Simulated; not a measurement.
Reactions of `CO[SiH2]C[SiH3]`.

Program: an electronic-structure code. Geometries: PBE0-D4/def2-TZVP. ΔE: electronic, gas phase. CBS: MP2 limit from def2 TZ/QZ plus the TZ coupled-cluster correction, frozen cores. This one scheme is used for every species. def2 core potentials past Kr. For Cd outer-core shells are correlated without core-valence functions, which leaves a few kJ/mol of doubt a bond. Each species was taken in one conformer, which may not be the lowest.

Problem. Order these by ΔE at CCSD(T)/CBS, lowest first. (Best estimate.)
A. `CO[SiH2]C[SiH3]` + `FCCl` → `CO[SiH2]Cl` + `FCC[SiH3]`
B. `CO[SiH2]C[SiH3]` + `BNC` → `BN(C)[SiH3]` + `CO[SiH2]C`
C. `CO[SiH2]C[SiH3]` + H₂S → `[SiH3]S` + `CO[SiH2]C`
D. `CO[SiH2]C[SiH3]` + `O[SiH2]S` → `CO[SiH2]S[SiH2]O` + `C[SiH3]`
E. `CO[SiH2]C[SiH3]` + `OB[SiH3]` → `[SiH3]BOC[SiH3]` + `CO[SiH3]`
F. `CO[SiH2]C[SiH3]` + `[OH][Cd][Cl]` → `[SiH3][O][Cd][Cl]` + `CO[SiH2]C`
G. `CO[SiH2]C[SiH3]` + `S[SiH2]Cl` → `CO[SiH2]S[SiH2]Cl` + `C[SiH3]`
H. `CO[SiH2]C[SiH3]` + `[AlH3]` → `[AlH2][CH2][SiH3]` + `CO[SiH3]`

Solution. A (-121.8 kJ/mol), F (-99.3 kJ/mol), D (-73.4 kJ/mol), G (-63.9 kJ/mol), C (-48.5 kJ/mol), B (-30.1 kJ/mol), H (-2.3 kJ/mol), E (+123.5 kJ/mol).

Largest T1 diagnostic: 0.015, for `[OH][Cd][Cl]`.

Wall-clock times of runs on species here: PBE0-D4/def2-TZVP vibrational analysis (17 runs), 2.9 s to 3.8 min each. They ran on 2 to 4 threads of various AMD EPYC, Arm Neoverse and Intel Xeon processors (where recorded). Some shared hosts; development build.
